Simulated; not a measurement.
**Nudged elastic band run: ClF$_{3}$H$_{4}$NOTa**

Input file:

```yaml
crystal:
  periodic: [false, false, false]
  atoms:
    - { symbol: Ta, position_ang: [-0.063314, 0.277023, 0.069955] }
    - { symbol: "N", position_ang: [1.904283, -0.008103, 0.201917] }
    - { symbol: H, position_ang: [2.419997, 0.347722, 1.004505] }
    - { symbol: H, position_ang: [2.509729, -0.132864, -0.605081] }
    - { symbol: F, position_ang: [0.127699, 0.838344, 1.869359] }
    - { symbol: O, position_ang: [0.00716, -0.365089, -1.688484] }
    - { symbol: H, position_ang: [0.116275, -0.836998, -2.514517] }
    - { symbol: F, position_ang: [-0.697098, 1.971041, -0.413514] }
    - { symbol: F, position_ang: [-1.215134, -1.079473, 0.64998] }
    - { symbol: Cl, position_ang: [1.959371, -3.215837, 0.56587] }
    - { symbol: H, position_ang: [2.005532, -1.906164, 0.55241] }
basis:
  gaussian: { orbitals: def2-SVP }
hamiltonian:
  xc: pbe0
  dispersion: d4
neb:
  order_check: false
  images: 9
  f_tol: 0.05
  max_iterations: 60
  final_atoms:
    - { symbol: Ta, position_ang: [-0.08214368, -0.41400448, 0.20483604] }
    - { symbol: "N", position_ang: [2.21312395, -0.01105081, 0.12385814] }
    - { symbol: H, position_ang: [2.46253875, 0.50746974, 0.9684747] }
    - { symbol: H, position_ang: [2.50583217, 0.54645406, -0.67924961] }
    - { symbol: F, position_ang: [0.28922374, -0.02455777, 2.02770528] }
    - { symbol: O, position_ang: [0.02158376, -0.80469558, -1.63050775] }
    - { symbol: H, position_ang: [0.21964651, -1.24896911, -2.45444833] }
    - { symbol: F, position_ang: [-0.02314557, 1.44819959, -0.12828734] }
    - { symbol: F, position_ang: [-1.92401766, -0.60196119, 0.43984388] }
    - { symbol: Cl, position_ang: [0.64093432, -2.62818915, 0.68943557] }
    - { symbol: H, position_ang: [2.75092371, -0.87909329, 0.13073941] }
  initial_path:
    images:
      - { positions_ang: [[-0.063314, 0.277023, 0.069955], [1.904283, -0.008103, 0.201917], [2.419997, 0.347722, 1.004505], [2.509729, -0.132864, -0.605081], [0.127699, 0.838344, 1.869359], [0.00716, -0.365089, -1.688484], [0.116275, -0.836998, -2.514517], [-0.697098, 1.971041, -0.413514], [-1.215134, -1.079473, 0.64998], [1.959371, -3.215837, 0.56587], [2.005532, -1.906164, 0.55241]] }
      - { positions_ang: [[-0.04836662, 0.22666201, 0.04957682], [2.02744678, -0.01628659, 0.16183412], [2.54108882, 0.17166615, 0.96318956], [2.62262117, -0.02565853, -0.64022502], [0.09995039, 0.69745211, 1.87446151], [0.01271549, -0.30977435, -1.76050609], [-0.03030046, -0.8290579, -2.48238895], [-0.73817077, 1.92118808, -0.3584658], [-1.17284254, -1.18642961, 0.52972191], [1.72763692, -3.00110772, 0.75304049], [2.03272081, -1.75905165, 0.60216145]] }
      - { positions_ang: [[-0.03341925, 0.17630103, 0.02919865], [2.15061056, -0.02447019, 0.12175125], [2.66218064, -0.0043897, 0.92187412], [2.73551334, 0.08154694, -0.67536904], [0.07220179, 0.55656021, 1.87956401], [0.01827099, -0.2544597, -1.83252817], [-0.17687591, -0.82111779, -2.45026091], [-0.77924353, 1.87133515, -0.3034176], [-1.13055107, -1.29338622, 0.40946382], [1.49590283, -2.78637844, 0.94021098], [2.05990962, -1.6119393, 0.6519129]] }
      - { positions_ang: [[-0.01847187, 0.12594004, 0.00882047], [2.27377434, -0.03265378, 0.08166837], [2.78327246, -0.18044555, 0.88055867], [2.8484055, 0.18875241, -0.71051307], [0.04445318, 0.41566832, 1.88466652], [0.02382648, -0.19914505, -1.90455026], [-0.32345137, -0.81317769, -2.41813286], [-0.8203163, 1.82148223, -0.24836941], [-1.08825961, -1.40034283, 0.28920574], [1.26416875, -2.57164917, 1.12738147], [2.08709843, -1.46482694, 0.70166434]] }
      - { positions_ang: [[-0.0035245, 0.07557905, -0.01155771], [2.39693812, -0.04083738, 0.0415855], [2.90436427, -0.3565014, 0.83924323], [2.96129767, 0.29595789, -0.74565709], [0.01670458, 0.27477643, 1.88976903], [0.02938197, -0.1438304, -1.97657234], [-0.47002682, -0.80523759, -2.38600481], [-0.86138906, 1.77162931, -0.19332121], [-1.04596815, -1.50729944, 0.16894765], [1.03243467, -2.35691989, 1.31455197], [2.11428725, -1.31771459, 0.75141579]] }
      - { positions_ang: [[0.01142288, 0.02521807, -0.03193588], [2.5201019, -0.04902097, 0.00150262], [3.02545609, -0.53255725, 0.79792779], [3.07418984, 0.40316336, -0.78080111], [-0.01104403, 0.13388453, 1.89487154], [0.03493747, -0.08851575, -2.04859443], [-0.61660228, -0.79729749, -2.35387677], [-0.90246183, 1.72177639, -0.13827301], [-1.00367668, -1.61425605, 0.04868956], [0.80070058, -2.14219061, 1.50172246], [2.14147606, -1.17060224, 0.80116724]] }
      - { positions_ang: [[-0.00729043, -0.06262644, 0.0154185], [2.45870631, -0.04142694, 0.02597372], [2.91287263, -0.32455185, 0.83203717], [2.96051831, 0.4318215, -0.76049081], [0.04900952, 0.10219607, 1.92143829], [0.03226672, -0.23175171, -1.96497709], [-0.44935252, -0.88763181, -2.37399108], [-0.72659857, 1.66706103, -0.13627588], [-1.18774488, -1.41179708, 0.12692043], [0.76874733, -2.23939032, 1.33926508], [2.26336559, -1.11230045, 0.66708167]] }
      - { positions_ang: [[-0.02600375, -0.15047095, 0.06277289], [2.39731072, -0.03383291, 0.05044483], [2.80028916, -0.11654645, 0.86614655], [2.84684677, 0.46047964, -0.74018051], [0.10906308, 0.07050761, 1.94800503], [0.02959598, -0.37498768, -1.88135976], [-0.28210276, -0.97796614, -2.39410539], [-0.55073532, 1.61234567, -0.13427874], [-1.37181308, -1.20933811, 0.20515129], [0.73679408, -2.33659003, 1.1768077], [2.38525512, -1.05399866, 0.53299611]] }
      - { positions_ang: [[-0.04471706, -0.23831546, 0.11012727], [2.33591513, -0.02623887, 0.07491593], [2.68770569, 0.09145895, 0.90025593], [2.73317524, 0.48913778, -0.71987021], [0.16911663, 0.03881915, 1.97457178], [0.02692524, -0.51822364, -1.79774242], [-0.11485301, -1.06830046, -2.4142197], [-0.37487207, 1.55763031, -0.13228161], [-1.55588127, -1.00687914, 0.28338216], [0.70484083, -2.43378973, 1.01435032], [2.50714465, -0.99569687, 0.39891054]] }
      - { positions_ang: [[-0.06343037, -0.32615997, 0.15748166], [2.27451954, -0.01864484, 0.09938704], [2.57512222, 0.29946434, 0.93436531], [2.61950371, 0.51779592, -0.69955991], [0.22917019, 0.00713069, 2.00113853], [0.0242545, -0.66145961, -1.71412508], [0.05239675, -1.15863479, -2.43433402], [-0.19900882, 1.50291495, -0.13028447], [-1.73994947, -0.80442016, 0.36161302], [0.67288758, -2.53098944, 0.85189295], [2.62903418, -0.93739508, 0.26482498]] }
      - { positions_ang: [[-0.08214368, -0.41400448, 0.20483604], [2.21312395, -0.01105081, 0.12385814], [2.46253875, 0.50746974, 0.9684747], [2.50583217, 0.54645406, -0.67924961], [0.28922374, -0.02455777, 2.02770528], [0.02158376, -0.80469558, -1.63050775], [0.21964651, -1.24896911, -2.45444833], [-0.02314557, 1.44819959, -0.12828734], [-1.92401766, -0.60196119, 0.43984388], [0.64093432, -2.62818915, 0.68943557], [2.75092371, -0.87909329, 0.13073941]] }
```

Run as:

```bash
$ dft run input.yaml --threads 4 --pin off --max-ram 5120MiB --backend cpu --events-out ev --progress --plain --runs-dir out
```

Output, in part (warnings, iteration lines, the closing report on the highest movable image, with atoms numbered from 0):

```
NEB end point (image 0): max|allowed force component| = 1.577e-2 eV/Å (the criterion of neb.relax_end_points is 1.000e-2)
NEB end point (image 10): max|allowed force component| = 2.530e-2 eV/Å (the criterion of neb.relax_end_points is 1.000e-2)
NEB iter   1: max|band force component| = 7.990e0 eV/Å  barrier→ = 5.3809 eV  barrier← = 6.9641 eV  Δτ_max = 0.2000 Å  (343 SCF iters)
NEB iter   2: max|band force component| = 3.238e0 eV/Å  barrier→ = 2.5466 eV  barrier← = 4.1298 eV  Δτ_max = 0.2000 Å  (328 SCF iters)
NEB iter   3: max|band force component| = 2.057e0 eV/Å  barrier→ = 1.3784 eV  barrier← = 2.9616 eV  Δτ_max = 0.1986 Å  (312 SCF iters)
NEB iter   4: max|band force component| = 1.356e0 eV/Å  barrier→ = 0.7276 eV  barrier← = 2.3108 eV  Δτ_max = 0.2000 Å  (309 SCF iters)
NEB iter   5: max|band force component| = 1.473e0 eV/Å  barrier→ = 0.3438 eV  barrier← = 1.9269 eV  Δτ_max = 0.1021 Å  (307 SCF iters)
NEB iter   6: max|band force component| = 2.020e0 eV/Å  barrier→ = 0.1249 eV  barrier← = 1.7081 eV  Δτ_max = 0.0505 Å  (287 SCF iters)
NEB iter   7: max|band force component| = 2.176e0 eV/Å  barrier→ = 0.0902 eV  barrier← = 1.6734 eV  Δτ_max = 0.0506 Å  (289 SCF iters)
NEB iter   8: max|band force component| = 2.256e0 eV/Å  barrier→ = 0.0750 eV  barrier← = 1.6582 eV  Δτ_max = 0.1009 Å  (290 SCF iters)
NEB iter   9: max|band force component| = 1.190e0 eV/Å  barrier→ = 0.0677 eV  barrier← = 1.6509 eV  Δτ_max = 0.1001 Å  (302 SCF iters)
NEB iter  10: max|band force component| = 1.021e0 eV/Å  barrier→ = 0.0635 eV  barrier← = 1.6467 eV  Δτ_max = 0.1010 Å  (293 SCF iters)
NEB iter  11: max|band force component| = 9.617e-1 eV/Å  barrier→ = 0.0607 eV  barrier← = 1.6438 eV  Δτ_max = 0.0999 Å  (287 SCF iters)
NEB iter  12: max|band force component| = 7.536e-1 eV/Å  barrier→ = 0.0583 eV  barrier← = 1.6415 eV  Δτ_max = 0.1003 Å  (294 SCF iters)
NEB iter  13: max|band force component| = 7.096e-1 eV/Å  barrier→ = 0.0569 eV  barrier← = 1.6401 eV  Δτ_max = 0.1002 Å  (289 SCF iters)
NEB iter  14: max|band force component| = 5.049e-1 eV/Å  barrier→ = 0.0578 eV  barrier← = 1.6410 eV  Δτ_max = 0.1954 Å  (292 SCF iters)
NEB iter  15: max|band force component| = 4.603e-1 eV/Å  barrier→ = 0.0558 eV  barrier← = 1.6390 eV  CI = image 2  Δτ_max = 0.1956 Å  (301 SCF iters)
NEB iter  16: max|band force component| = 7.877e-1 eV/Å  barrier→ = 0.0574 eV  barrier← = 1.6405 eV  CI = image 2  Δτ_max = 0.1008 Å  (294 SCF iters)
NEB iter  17: max|band force component| = 5.085e-1 eV/Å  barrier→ = 0.0571 eV  barrier← = 1.6402 eV  CI = image 2  Δτ_max = 0.0999 Å  (283 SCF iters)
NEB iter  18: max|band force component| = 3.028e-1 eV/Å  barrier→ = 0.0569 eV  barrier← = 1.6401 eV  CI = image 2  Δτ_max = 0.0995 Å  (290 SCF iters)
NEB iter  19: max|band force component| = 2.092e-1 eV/Å  barrier→ = 0.0567 eV  barrier← = 1.6399 eV  CI = image 2  Δτ_max = 0.0631 Å  (284 SCF iters)
NEB iter  20: max|band force component| = 1.535e-1 eV/Å  barrier→ = 0.0566 eV  barrier← = 1.6398 eV  CI = image 2  Δτ_max = 0.1006 Å  (290 SCF iters)
NEB iter  21: max|band force component| = 4.810e-1 eV/Å  barrier→ = 0.0565 eV  barrier← = 1.6397 eV  CI = image 2  Δτ_max = 0.0504 Å  (283 SCF iters)
NEB iter  22: max|band force component| = 4.728e-1 eV/Å  barrier→ = 0.0563 eV  barrier← = 1.6395 eV  CI = image 2  Δτ_max = 0.1002 Å  (292 SCF iters)
NEB iter  23: max|band force component| = 2.159e-1 eV/Å  barrier→ = 0.0562 eV  barrier← = 1.6394 eV  CI = image 2  Δτ_max = 0.1900 Å  (284 SCF iters)
NEB iter  24: max|band force component| = 4.647e-1 eV/Å  barrier→ = 0.0561 eV  barrier← = 1.6393 eV  CI = image 2  Δτ_max = 0.0985 Å  (279 SCF iters)
NEB iter  25: max|band force component| = 1.573e-1 eV/Å  barrier→ = 0.0560 eV  barrier← = 1.6392 eV  CI = image 2  Δτ_max = 0.2000 Å  (296 SCF iters)
NEB iter  26: max|band force component| = 4.113e-1 eV/Å  barrier→ = 0.0560 eV  barrier← = 1.6392 eV  CI = image 2  Δτ_max = 0.1008 Å  (287 SCF iters)
NEB iter  27: max|band force component| = 1.406e-1 eV/Å  barrier→ = 0.0560 eV  barrier← = 1.6392 eV  CI = image 2  Δτ_max = 0.2000 Å  (284 SCF iters)
NEB iter  28: max|band force component| = 4.169e-1 eV/Å  barrier→ = 0.0560 eV  barrier← = 1.6391 eV  CI = image 2  Δτ_max = 0.0997 Å  (303 SCF iters)
NEB iter  29: max|band force component| = 1.256e-1 eV/Å  barrier→ = 0.0559 eV  barrier← = 1.6391 eV  CI = image 2  Δτ_max = 0.1978 Å  (277 SCF iters)
NEB iter  30: max|band force component| = 6.026e-1 eV/Å  barrier→ = 0.0559 eV  barrier← = 1.6391 eV  CI = image 2  Δτ_max = 0.0974 Å  (278 SCF iters)
NEB iter  31: max|band force component| = 1.811e-1 eV/Å  barrier→ = 0.0559 eV  barrier← = 1.6391 eV  CI = image 2  Δτ_max = 0.1009 Å  (274 SCF iters)
NEB iter  32: max|band force component| = 2.737e-1 eV/Å  barrier→ = 0.0559 eV  barrier← = 1.6391 eV  CI = image 2  Δτ_max = 0.0503 Å  (264 SCF iters)
NEB iter  33: max|band force component| = 4.836e-2 eV/Å  barrier→ = 0.0559 eV  barrier← = 1.6391 eV  CI = image 2  Δτ_max = 0.0000 Å  (556 SCF iters)
Total energy: -25806.52026613 eV, -948.3721274927 hartree
Atom 0 at    -0.002946     0.141880     0.099423 Å, force     0.000156     0.000256     0.000576 eV/Å
Atom 1 at     2.031841     0.071976     0.138234 Å, force    -0.000369     0.000212     0.000146 eV/Å
Atom 2 at     2.539232     0.416365     0.950773 Å, force     0.000046    -0.000071    -0.000000 eV/Å
Atom 3 at     2.602557     0.118309    -0.702340 Å, force     0.000004    -0.000042    -0.000059 eV/Å
Atom 4 at     0.268812     0.351923     1.959285 Å, force     0.000037    -0.000277    -0.000050 eV/Å
Atom 5 at     0.104836    -0.497460    -1.658626 Å, force     0.000115     0.001664    -0.001364 eV/Å
Atom 6 at     0.240455    -1.180327    -2.318611 Å, force    -0.000057    -0.001441     0.000850 eV/Å
Atom 7 at    -0.581578     1.869803    -0.255078 Å, force    -0.000001     0.000022    -0.000049 eV/Å
Atom 8 at    -1.452897    -0.977166     0.523684 Å, force    -0.000084    -0.000173     0.000045 eV/Å
Atom 9 at     1.367249    -2.819132     0.541091 Å, force     0.000265     0.000457    -0.000153 eV/Å
Atom 10 at     1.956939    -1.606569     0.414564 Å, force    -0.000114    -0.000608     0.000059 eV/Å
Dipole moment:     0.603124     0.206553    -0.666025 e Å
```

The run converged. A vibrational analysis at the climbing image gives one clearly imaginary mode, 73i cm⁻¹: a first-order saddle point. The orbitals stay closed-shell, which can raise the energy where a bond breaks towards radicals; this wasn't checked here.

Final band (atoms are numbered from 1 in the order of the input):

| image | path coordinate (Å) | energy (eV) | Cl10–H11 (Å) | Ta1–Cl10 (Å) | N2–H11 (Å) |
| --- | --- | --- | --- | --- | --- |
| 0 | 0.00 | 0.000 | 1.31 | 4.07 | 1.93 |
| 1 | 0.60 | 0.021 | 1.32 | 3.74 | 1.86 |
| 2 | 1.20 | 0.056 | 1.35 | 3.29 | 1.70 |
| 3 | 1.50 | -0.003 | 1.49 | 3.08 | 1.40 |
| 4 | 1.80 | -0.406 | 1.71 | 2.89 | 1.15 |
| 5 | 2.10 | -0.897 | 1.90 | 2.66 | 1.06 |
| 6 | 2.40 | -1.250 | 2.12 | 2.49 | 1.03 |
| 7 | 2.70 | -1.435 | 2.34 | 2.42 | 1.02 |
| 8 | 3.00 | -1.534 | 2.52 | 2.39 | 1.02 |
| 9 | 3.30 | -1.577 | 2.72 | 2.38 | 1.02 |
| 10 | 3.60 | -1.583 | 2.80 | 2.38 | 1.02 |

Run time: 17 min on 4 threads of Arm Neoverse V1 (shared host), peak memory 0.46 GiB.
